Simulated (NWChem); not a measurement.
Species: GaNH3Cl3; SMILES of its parts N.[Cl][Ga]([Cl])[Cl]

```xyz
8

Ga     0.0000     0.0000    -0.0417
Cl     0.1686    -2.1222     0.3455
Cl    -1.9222     0.9150     0.3455
Cl     1.7535     1.2071     0.3455
N      0.0000     0.0000    -2.1117
H      0.7901     0.5440    -2.4637
H     -0.8662     0.4123    -2.4637
H      0.0761    -0.9563    -2.4637
```
Atoms are numbered in this order, from 1.

Computed with NWChem. All runs use the structure optimised with PBE0/def2-SVP. Ions are spin-unrestricted doublets at the neutral geometry; other ion states weren't tried.

Question: Estimate the computed values for PBE/def2-SVP. Quantities: vertical ionisation energy, ΔSCF (eV); −ε(HOMO) (eV).

Answer: 
```
Quantity                               Value
-------------------------------------  -----
vertical ionisation energy, ΔSCF (eV)   9.80
−ε(HOMO) (eV)                           6.88
```
